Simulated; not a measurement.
The numbers below are computed, except where a source is named.
At LV, 31 electrons, occupied as [Ar] 3d10 4s2 6d1 (not the ground configuration).

Code: a radial shooting solver on a logarithmic mesh with Libxc functionals. Model: scalar-relativistic Kohn-Sham, LDA (Slater exchange, Perdew-Wang correlation), spin-polarised, spherical densities, finite nucleus; open shells are filled with parallel spins first (spin-orbit coupling, left out, can overturn this in heavy ions); Fermi nuclear charge, rms radius 5.5391 fm.

Energy parts (hartree):
| part | energy |
|---|---|
| total | -20495.4440 |
| kinetic | 23692.3160 |
| electron-nucleus | -47428.8722 |
| Hartree | 3518.3234 |
| exchange-correlation | -277.2111 |

Orbitals (lengths in bohr, moments of r in powers of bohr):
orbital	occ.	eigenvalue (hartree)	<r^2>	<1/r>	<r>	<r^4>
1s up	1	-3635.333	0.0003256	107.1	0.01530	2.959e-07
1s down	1	-3635.333	0.0003256	107.1	0.01530	2.959e-07
2s up	1	-751.5196	0.004896	25.25	0.06423	0.00004164
2s down	1	-751.5051	0.004896	25.25	0.06423	0.00004164
2p up	3	-656.8302	0.004214	21.90	0.05869	0.00003523
2p down	3	-656.8175	0.004214	21.90	0.05869	0.00003523
3s up	1	-263.1384	0.03037	9.531	0.1631	0.001373
3s down	1	-263.1274	0.03037	9.531	0.1630	0.001373
3p up	3	-236.0111	0.03133	8.579	0.1645	0.001512
3p down	3	-235.9997	0.03133	8.579	0.1645	0.001511
3d up	5	-210.6964	0.02554	8.029	0.1483	0.001109
3d down	5	-210.6834	0.02554	8.029	0.1482	0.001109
4s up	1	-129.4985	0.1160	4.718	0.3211	0.01858
4s down	1	-129.4584	0.1159	4.720	0.3210	0.01855
6d up	1	-45.69155	0.8016	1.695	0.8433	0.8547
6d down	0	-45.37048	0.8033	1.693	0.8442	0.8585

The highest occupied level is 6d up at -1243.3 eV. Summed over all electrons, <r^2> = 1.573 bohr^2, which gives a Langevin (diamagnetic) susceptibility term of -1.25 x 10^-6 cm^3/mol. The spin density at the nucleus is -24.44 e/bohr^3 (1s -1.21, 2s -3.11, 3s -3.80, 4s -16.32). The density falls to 0.001 e/bohr^3 at r = 1.54 bohr. The electron density at the nucleus is 3.8e+06 e/bohr^3 (large components only).

Time and hardware: the calculation behind this took 0.19 s of wall time on one thread (processor not recorded).
